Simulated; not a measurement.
A first, cheap relaxation of C2HBClF (`FC1=C(Cl)B1`).

```yaml
crystal:
  periodic: [false, false, false]
  atoms:
    - {symbol: F, position_ang: [1.480500, -1.600000, 0.622900]}
    - {symbol: C, position_ang: [0.557800, -0.576400, 0.262300]}
    - {symbol: C, position_ang: [-0.529800, -0.125600, -0.567500]}
    - {symbol: Cl, position_ang: [-1.560800, -0.430400, -1.853700]}
    - {symbol: B, position_ang: [0.044000, 0.802200, 0.458100]}
    - {symbol: H, position_ang: [0.050400, 1.866300, 1.031800]}
basis:
  gaussian: {orbitals: def2-SVP}
hamiltonian: {xc: pbe, dispersion: d4}
relax: {f_tol: 0.03, max_steps: 200}
```

```sh
$ dft run in.yaml --threads 2 --pin off --events-out ev --progress --plain --max-ram 4352MiB
```

Shortened log:

```
Functional definition: PBE
mean field -17984.13964343 eV, -660.9049418083 hartree, gradient 2.1e-5 eV, S^2 0.000000; 0 other end points of the search recorded, 0 dependent functions left out
relax step   1: F+E_penalty+E_count = -17984.26232620 eV  Δ(F+E_penalty+E_count) = +0.000e0 eV  max|allowed force component| = 2.604e0 eV/Å  Δτ_max = 0.0000 Å  (28 SCF iters, accepted)
mean field -17984.45813466 eV, -660.9166461452 hartree, gradient 1.6e-5 eV, S^2 0.000000; 0 other end points of the search recorded, 0 dependent functions left out
relax step   2: F+E_penalty+E_count = -17984.58216843 eV  Δ(F+E_penalty+E_count) = -3.198e-1 eV  max|allowed force component| = 1.296e0 eV/Å  Δτ_max = 0.1079 Å  (30 SCF iters, accepted)
mean field -17984.54507806 eV, -660.9198412563 hartree, gradient 1.3e-5 eV, S^2 0.000000; 0 other end points of the search recorded, 0 dependent functions left out
relax step   3: F+E_penalty+E_count = -17984.67027299 eV  Δ(F+E_penalty+E_count) = -8.810e-2 eV  max|allowed force component| = 6.330e-1 eV/Å  Δτ_max = 0.1025 Å  (30 SCF iters, accepted)
mean field -17984.55450251 eV, -660.9201875985 hartree, gradient 1.4e-5 eV, S^2 0.000000; 0 other end points of the search recorded, 0 dependent functions left out
relax step   4: F+E_penalty+E_count = -17984.67948649 eV  Δ(F+E_penalty+E_count) = -9.213e-3 eV  max|allowed force component| = 1.303e-1 eV/Å  Δτ_max = 0.0165 Å  (31 SCF iters, accepted)
mean field -17984.55587481 eV, -660.9202380294 hartree, gradient 1.4e-5 eV, S^2 0.000000; 0 other end points of the search recorded, 0 dependent functions left out
relax step   5: F+E_penalty+E_count = -17984.68088559 eV  Δ(F+E_penalty+E_count) = -1.399e-3 eV  max|allowed force component| = 4.966e-2 eV/Å  Δτ_max = 0.0106 Å  (31 SCF iters, accepted)
mean field -17984.55615410 eV, -660.9202482933 hartree, gradient 1.4e-5 eV, S^2 0.000000; 0 other end points of the search recorded, 0 dependent functions left out
relax step   6: F+E_penalty+E_count = -17984.68126141 eV  Δ(F+E_penalty+E_count) = -3.758e-4 eV  max|allowed force component| = 1.734e-2 eV/Å  Δτ_max = 0.0121 Å  (31 SCF iters, accepted)
mean field -17984.55615410 eV, -660.9202482933 hartree, gradient 1.6e-5 eV, S^2 0.000000; 1 other end points of the search recorded, 0 dependent functions left out
Total energy: -17984.68128718 eV, -660.9248468489 hartree
Atom 0 at     1.316288    -1.592221     0.476351 Å, force    -0.007424    -0.001099    -0.009289 eV/Å
Atom 1 at     0.551139    -0.540255     0.261738 Å, force     0.011769     0.004683     0.017336 eV/Å
Atom 2 at    -0.461102    -0.108661    -0.536203 Å, force     0.012283    -0.010461     0.003452 eV/Å
Atom 3 at    -1.481217    -0.570621    -1.821988 Å, force    -0.009325     0.002017    -0.007268 eV/Å
Atom 4 at     0.062232     0.842954     0.506036 Å, force    -0.007273     0.003149    -0.004633 eV/Å
Atom 5 at     0.054761     1.904905     1.067966 Å, force    -0.000030     0.001711     0.000402 eV/Å
Dipole moment:    -0.013761     0.021191    -0.002694 e Å
```

Run time 9 s (2 threads of an Arm Neoverse V1 on a shared host); peak host memory 0.14 GiB.
